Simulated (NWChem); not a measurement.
```
            SMILES   formula  geometry optimised at
-  ---------------  --------  ---------------------
A     COB(O)[SiH3]  CH7BO2Si          PBE0/def2-SVP
B  C(=C=C(F)F)(F)F      C3F4    PBE-D3(BJ)/def2-SVP
C    [Be]([I])[Cl]     BeICl          PBE0/def2-SVP
D      C[S][Be][F]   CH3BeFS          PBE0/def2-SVP
```

Q: Rank by dipole moment, lowest first, as NWChem gives it at MN15/def2-SVP; def2 core potentials past Kr. Flexible species stand in one conformer each, which need not be the lowest.

A: B (0.00 D), C (0.43 D), A (0.99 D), D (1.79 D)
